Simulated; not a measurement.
Correlation energies from several functionals, in hartree. Species: Ce4+ [Xe]; Zn [Ar] 3d10 4s2; Mg [Ne] 3s2. All-electron calculation, non-relativistic Kohn-Sham, exchange-only LDA, spin-polarised, spherical densities, point nucleus. Program: a radial shooting solver on a logarithmic mesh with Libxc functionals. Every spin shell is full or empty, so the densities are truly spherical. Functionals are evaluated on that one density, not self-consistently.

functional     Ce4+       Zn        Mg
PW92        -5.4007  -2.6504  -0.88568
VWN5        -5.4237  -2.6627  -0.88979
Wigner      -2.9144  -1.5839  -0.60399
PBE         -3.0218  -1.3984  -0.40710
P86         -3.4307  -1.5927  -0.46144
PW91        -3.2688  -1.5185  -0.44668
AM05        -5.0437  -2.4389  -0.79613
TPSS        -3.0236  -1.4027  -0.41172
revTPSS     -3.0557  -1.4270  -0.42518
SCAN        -3.0154  -1.4241  -0.40992
r2SCAN      -3.0352  -1.4330  -0.41304
B95         -3.7455  -1.6734  -0.46727
Tao-Mo      -2.9265  -1.3335  -0.36690

Cost: 3 timed runs behind this took 0.12 to 0.21 s of wall time each, on one thread (processor not recorded).
